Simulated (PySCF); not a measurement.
Job file and geometry (Å, from GFN2-xTB) of an NMR shielding run on SMILES [H]/N=C/[C@@](C)([GeH3])CC#N, C$_{5}$H$_{10}$GeN$_{2}$, PySCF, GIAO PBE0/pcSseg-1 NMR shielding, non-relativistic, gas phase; density fitting, a coarse starting grid and PySCF grid level 2 are the driver's defaults:

```
$ OMP_NUM_THREADS=1 python probes_run.py task.json out

{"job": {"kind": "nmr", "xc": "PBE0", "basis": "pcSseg-1"}, "charge": 0, "multiplicity": 1}
C     -0.960239     1.021600     0.866073
C     -0.100915     0.036389     0.079750
Ge    -1.173157    -1.485415    -0.675206
C      0.474937     0.700003    -1.120545
N      0.206222     0.170228    -2.226237
C      1.038004    -0.494413     0.967540
C      1.918921     0.561284     1.391020
N      2.606318     1.420229     1.704482
H     -0.366072     1.856977     1.238079
H     -1.419345     0.517242     1.715792
H     -1.754094     1.414742     0.232824
H     -2.276860    -1.020282    -1.555103
H     -0.313333    -2.488806    -1.362875
H     -1.809097    -2.197847     0.495459
H      1.089722     1.595006    -0.974614
H      0.592426     0.613047    -3.057305
H      1.624862    -1.236367     0.416109
H      0.612943    -0.977300     1.853099
```

Task: Write the output of this run.

Result: 
```
coarse grid: 68280 points
cycle   1  E = -2382.0247296026  dE =  3.274e-01  |g| = 9.676e-01  |ddm| = 4.030e+00
cycle   2  E = -2381.8589911007  dE =  1.657e-01  |g| = 1.271e+00  |ddm| = 1.542e+00
cycle   3  E = -2382.0881114730  dE = -2.291e-01  |g| = 4.184e-01  |ddm| = 1.160e+00
cycle   4  E = -2382.1236506480  dE = -3.554e-02  |g| = 8.439e-02  |ddm| = 3.184e-01
cycle   5  E = -2382.1247595292  dE = -1.109e-03  |g| = 2.345e-02  |ddm| = 7.718e-02
cycle   6  E = -2382.1248679033  dE = -1.084e-04  |g| = 7.787e-03  |ddm| = 2.180e-02
cycle   7  E = -2382.1248793830  dE = -1.148e-05  |g| = 2.430e-03  |ddm| = 8.691e-03
cycle   8  E = -2382.1248806508  dE = -1.268e-06  |g| = 6.481e-04  |ddm| = 2.573e-03
final grid: 144784 points
cycle   9  E = -2382.1248559751  dE =  1.349e-09  |g| = 9.059e-04  |ddm| = 2.888e-03
cycle  10  E = -2382.1248556637  dE =  3.114e-07  |g| = 1.516e-03  |ddm| = 1.985e-03
cycle  11  E = -2382.1248561386  dE = -4.749e-07  |g| = 2.842e-04  |ddm| = 1.189e-03
cycle  12  E = -2382.1248561561  dE = -1.746e-08  |g| = 2.837e-05  |ddm| = 2.315e-04
cycle  13  E = -2382.1248561562  dE = -1.555e-10  |g| = 1.334e-05  |ddm| = 3.918e-05
converged SCF energy = -2382.1248561562

GIAO shielding tensors (ppm)
atom      isotropic    diamagn.    paramagn.     s11        s22        s33       span
  0 C      166.130     246.351     -80.221    153.235    159.341    185.815     32.580
  1 C      141.169     251.317    -110.148    114.483    144.019    165.005     50.522
  2 Ge    1534.864    2754.804   -1219.940   1436.014   1492.915   1675.663    239.649
  3 C        0.807     253.071    -252.264   -100.665    -18.013    121.099    221.765
  4 N      -84.936     322.230    -407.166   -378.921    -83.467    207.579    586.500
  5 C      161.722     248.488     -86.765    146.605    159.135    179.428     32.823
  6 C       64.529     260.549    -196.021    -50.873    -46.980    291.439    342.312
  7 N      -35.694     340.589    -376.283   -207.078   -198.398    298.393    505.471
  8 H       29.591      31.188      -1.597     24.689     28.471     35.614     10.925
  9 H       30.360      30.720      -0.360     25.910     28.516     36.652     10.742
 10 H       30.437      30.710      -0.273     25.233     28.922     37.156     11.924
 11 H       27.864      29.621      -1.757     21.604     22.615     39.373     17.769
 12 H       27.874      29.520      -1.646     21.566     22.795     39.262     17.696
 13 H       28.379      29.758      -1.378     21.786     23.976     39.375     17.589
 14 H       23.133      32.605      -9.472     21.550     22.696     25.152      3.602
 15 H       20.938      30.726      -9.788     16.112     23.217     23.486      7.374
 16 H       29.128      29.448      -0.320     22.532     30.292     34.559     12.028
 17 H       29.200      29.419      -0.218     23.569     29.743     34.289     10.720
```

Relativistic effects, spin–orbit coupling among them, are left out; they matter for Ge and for the light atoms bonded to it.

Size and cost of the density-fitted run: 210 basis functions, 45 s wall time on 1 thread of an Arm Neoverse V2, shared host; peak memory 1 GiB.
